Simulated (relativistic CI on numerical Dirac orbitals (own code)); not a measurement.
# Radial parameters of Og LXIX

These numbers are calculated, not measured: Dirac-Coulomb-Breit CI, KLI orbitals optimised for each configuration, model QED (radiative potential, 1s self-energy scaled to tabulated hydrogen-like ionisation energies up to Z = 110 and extrapolated), unscaled Slater integrals (own radial code, finite nucleus).

Slater integrals F^k, G^k are unscaled and averaged over j, outside the closed core [Ar] 3d10; ζ comes from projecting the Hamiltonian with its Breit term on Σ l·s of the shell.

- 4s²4p⁶4d¹⁰4f⁴: F^2(4f,4f) = 513520, F^4(4f,4f) = 338000, F^6(4f,4f) = 248290, ζ(4f) = 135360 cm⁻¹; <r>(4f) = 0.2088, <r^2>(4f) = 0.0493 (bohr units).
- 4s²4p⁶4d¹⁰4f³5s: F^2(4f,4f) = 515700, F^4(4f,4f) = 339510, F^6(4f,4f) = 249430, ζ(4f) = 136750, G^3(4f,5s) = 74754 cm⁻¹; <r>(4f) = 0.2081, <r^2>(4f) = 0.04893, <r>(5s) = 0.3532, <r^2>(5s) = 0.1399 (bohr units).
- 4s²4p⁵4d¹⁰4f⁵: ζ(4p) = 6.2876e+06, F^2(4f,4f) = 513030, F^4(4f,4f) = 337660, F^6(4f,4f) = 248030, F^2(4p,4f) = 454710, G^2(4p,4f) = 353800, G^4(4p,4f) = 260880, ζ(4f) = 134460 cm⁻¹; <r>(4p) = 0.2206, <r^2>(4p) = 0.05584, <r>(4f) = 0.209, <r^2>(4f) = 0.04938 (bohr units).

Averages of the first 10 configurations, taken without configuration mixing, which lowers the lowest level and can move excited configurations by several eV; other configurations of the list can lie among them:

| Configuration | Parity | States | Average energy above the lowest level (eV) |
| --- | --- | --- | --- |
| 4s²4p⁶4d¹⁰4f⁴ | even | 1001 | 147.4 |
| 4s²4p⁶4d¹⁰4f³5s | odd | 728 | 915.5 |
| 4s²4p⁵4d¹⁰4f⁵ | even | 12012 | 1619.2 |
| 4s²4p⁶4d¹⁰4f²5s² | even | 91 | 1704.2 |
| 4s²4p⁶4d¹⁰4f²5s5p | odd | 1092 | 2146.4 |
| 4s4p⁶4d¹⁰4f⁵ | odd | 4004 | 2658.7 |
| 4s²4p⁶4d⁹4f³5s² | odd | 3640 | 2261.0 |
| 4s²4p⁶4d¹⁰4f³5d | odd | 3640 | 1758.8 |
| 4s²4p⁶4d¹⁰4f²5p² | even | 1365 | 2599.9 |
| 4s²4p⁶4d¹⁰4f³6s | odd | 728 | 2359.6 |

The calculation behind this took 3 s of wall time on one thread (processor not recorded).
